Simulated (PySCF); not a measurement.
A series of substituents X on one scaffold: cyclopropyl-X. Gas-phase values, no solvent. One relaxed conformer stands for each flexible species; it need not be the lowest. Strings in code marks are SMILES.

All values below come from B3LYP-D3(BJ)/def2-TZVP (PySCF). B3LYP has the VWN-RPA correlation part, as in Gaussian. Excitations are Tamm–Dancoff values on a coarser integration grid. The basis has no diffuse functions, so Rydberg states are missing or too high.

```csv
species,S1 excitation (TDA) (eV),HOMO–LUMO gap (eV),brightest of the four lowest singlets (TDA) (eV),T1 excitation (TDA) (eV),HOMO (eV),S1 oscillator strength
X = methoxy (`COC1CC1` (C–O–C–C torsion 83°)),7.14,8.16,–,(withheld),-6.97,0.027
X = amino,6.43,(withheld),(withheld),6.08,-6.65,0.015
X = thioformyl (`C1CC1C=S` (S–C–C–C torsion 147°)),2.55,3.94,5.60,(withheld),-6.04,0.000
X = AlH2 (`[AlH2][CH]1CC1`),4.89,5.96,5.93,4.62,-7.42,(withheld)
```

Fill in the missing entries.


- X = methoxy (`COC1CC1` (C–O–C–C torsion 83°)), T1 excitation (TDA) (eV): 6.94
- X = amino, HOMO–LUMO gap (eV): 7.61
- X = amino, brightest of the four lowest singlets (TDA) (eV): 7.49
- X = thioformyl (`C1CC1C=S` (S–C–C–C torsion 147°)), T1 excitation (TDA) (eV): 2.07
- X = AlH2 (`[AlH2][CH]1CC1`), S1 oscillator strength: 0.001
